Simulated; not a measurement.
Harmonic frequencies (cm⁻¹) at PBE0-D4/def2-TZVP from the program: 70, 120, 207, 253, 267, 344, 403, 502, 522, 560, 631, 662, 776, 818, 866, 935, 1006, 1116, 1135, 1264, 1363, 1395, 1648, 2222, 2232, 2699, 2981, 3510, 3628, 3792.

Each molecule was computed in one conformer, which needn't be the lowest.

Question: Which molecule is it?
A. `C[Si](N)(O)S`
B. `NCS[SiH2]O`
C. `NC(O)[SiH2]S`
D. `[SiH3][SiH2][O][GeH3]`

Answer: C.

Wall times of runs on species here: PBE0-D4/def2-TZVP vibrational analysis (4 runs), 96 s to 2.7 min each. They ran on 4 threads of Arm Neoverse V2 or Intel Xeon 6975P-C. Shared hosts; development build.
